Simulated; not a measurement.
Cl3Si, charge +1, singlet, at a GFN2-xTB geometry (a state made from the parent by changing its charge); CCSD(T)/STO-3G.

The input:
Input:
```yaml
crystal:
  periodic: [false, false, false]
  atoms:
    - {symbol: Cl, position_ang: [1.88651495, -0.44902000, -0.02617605]}
    - {symbol: Si, position_ang: [-0.00000000, -0.00000000, -0.00000000]}
    - {symbol: Cl, position_ang: [-1.33243554, -1.40915900, -0.01136841]}
    - {symbol: Cl, position_ang: [-0.55407941, 1.85817901, 0.03754447]}
basis:
  gaussian:
    orbitals: STO-3G
total_charge: 1
magnetization: {spin_polarized: false}
correlation: {method: ccsd_t, electrons: outside_noble_gas}
accuracy: high
```

It wrote (shortened):

```
Functional definition: HF
684 factors; integrals over basis functions are off by at most 9.9e-9 eV
mean field evaluation 1: about -44871.9525 eV, gradient 3.1e1 eV
mean field evaluation 2: about -44871.9810 eV, gradient 3.1e1 eV
mean field evaluation 4: about -44876.5380 eV, gradient 6.8e-1 eV
mean field evaluation 8: about -44876.5412 eV, gradient 2.3e-6 eV
mean field evaluation 16: about -44876.5412 eV, gradient 5.2e-8 eV
mean field -44876.54117734 eV, -1649.1824698551 hartree, gradient 5.2e-8 eV, S^2 0.000000; 0 other end points of the search recorded, 0 dependent functions left out
20 core orbitals not correlated
reference -44876.54117734 eV, -1649.1824698551 hartree; 12, 12 occupied and 4, 4 virtual orbitals, 684 factors
second order -1.68437752 eV of doubles, -0.00000000 eV of singles
cycle   1  -1.84116763 eV  change   -1.6e-1 eV  update   7.5e-2
cycle   2  -1.97672112 eV  change   -1.4e-1 eV  update   2.3e-2
cycle   3  -2.00249636 eV  change   -2.6e-2 eV  update   1.0e-2
cycle   4  -2.00211099 eV  change    3.9e-4 eV  update   2.3e-3
cycle   5  -2.00189415 eV  change    2.2e-4 eV  update   4.6e-4
cycle   6  -2.00194168 eV  change   -4.8e-5 eV  update   1.5e-4
cycle   7  -2.00190341 eV  change    3.8e-5 eV  update   2.5e-5
cycle   8  -2.00190572 eV  change   -2.3e-6 eV  update   6.6e-6
cycle   9  -2.00190890 eV  change   -3.2e-6 eV  update   1.8e-6
cycle  10  -2.00190816 eV  change    7.4e-7 eV  update   4.0e-7
cycle  11  -2.00190811 eV  change    4.8e-8 eV  update   9.9e-8
cycle  12  -2.00190809 eV  change    2.0e-8 eV  update   2.8e-8
cycle  13  -2.00190813 eV  change   -3.2e-8 eV  update   1.7e-8
cycle  14  -2.00190773 eV  change    4.0e-7 eV  update   9.7e-8
cycle  15  -2.00190765 eV  change    8.5e-8 eV  update   3.0e-8
cycle  16  -2.00190765 eV  change  -7.5e-10 eV  update   7.8e-9
cycle  17  -2.00190765 eV  change   -1.5e-9 eV  update   2.5e-9
perturbative correction -0.11573823 eV, -0.0042533015 hartree
Total energy: -44878.65882322 eV, -1649.2602919057 hartree
```
